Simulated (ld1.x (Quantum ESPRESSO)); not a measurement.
**Which change was made? (Am, TM)**

* Element: americium
* Generator: ld1.x (Quantum ESPRESSO) 7.5
* Type: norm-conserving Troullier–Martins (Kleinman–Bylander form)
* Functional: LDA (PZ)
* Relativity: scalar-relativistic
* Frozen core: [Rn]
* Valence charge: 9
* Reference configuration: 5f7 6d0 7s1 7p1
* Partial waves: 7p (bound): rc 4.20 bohr; 6d (bound, empty): rc 3.90 bohr; 5f (bound): rc 1.45 bohr; 7s (bound): rc 3.30 bohr
* Local potential: the s channel
* Core correction: Bessel-smoothed model core inside 0.70 bohr

Cutoffs, loose and tight: the cutoffs (Ry, on a coarse ladder) from which the occupation-weighted sum of valence levels, in a spherical-Bessel basis at the reference potential, stays within 10 and 1 mRy of its value at 400 Ry. They do not see the model core or the augmentation charge, which bear on the density cutoff. Test errors are all-electron minus pseudo excitation energies from the reference, over the configurations 5f7 6d0 7s2 7p0; 5f7 6d0 7s1 7p0; 5f7 6d0 7s0 7p0; 5f5 6d0 7s0 7p0; 5f8 6d0 7s0 7p0; 5f7 6d0 7s1.5 7p0; 5f7 6d0.5 7s1.5 7p0 (two spin-polarised tests are not counted in the largest error); variants that change the core or the reference have their own tests. The largest error is taken over the tests solved by every variant that gives reliable tests at all, those not shown here included: 5f5 6d0 7s0 7p0; 5f7 6d0 7s0 7p0; 5f7 6d0.5 7s1.5 7p0.

The base gives: outcome: generated; cutoff, loose: 120 Ry; cutoff, tight: 140 Ry; bound ghosts: none; largest test error (meV): -4719.

Task: After one change the result is: outcome: generated; cutoff, loose: 200 Ry; cutoff, tight: 230 Ry; bound ghosts: none; largest test error (meV): -4769. Which change was it?
A. wave 5f (bound): rc 1.45 bohr becomes 5f (bound): rc 2.14 bohr
B. wave 5f (bound): rc 1.45 bohr becomes 5f (bound): rc 1.82 bohr
C. wave 5f (bound): rc 1.45 bohr becomes 5f (bound): rc 1.28 bohr
D. wave 5f (bound): rc 1.45 bohr becomes 5f (bound): rc 0.98 bohr
E. wave 5f (bound): rc 1.45 bohr becomes 5f (bound): rc 1.14 bohr

Result: D. The others give: wave 5f (bound): rc 1.45 bohr becomes 5f (bound): rc 1.28 bohr → outcome: generated; cutoff, loose: 140 Ry; cutoff, tight: 160 Ry; bound ghosts: none; largest test error (meV): -4757 | wave 5f (bound): rc 1.45 bohr becomes 5f (bound): rc 1.82 bohr → outcome: generated; cutoff, loose: 100 Ry; cutoff, tight: 120 Ry; bound ghosts: none; largest test error (meV): -4499 | wave 5f (bound): rc 1.45 bohr becomes 5f (bound): rc 1.14 bohr → outcome: failed: run_pseudo: Errors in PS-KS equation | wave 5f (bound): rc 1.45 bohr becomes 5f (bound): rc 2.14 bohr → outcome: generated; cutoff, loose: 80 Ry; cutoff, tight: 110 Ry; bound ghosts: none; largest test error (meV): -4064.

Run times: 6 timed runs behind this (1 unconverged or failed) lasted 0.59 to 3.2 s of wall time each (median 3.1 s), on one thread (processor not recorded).
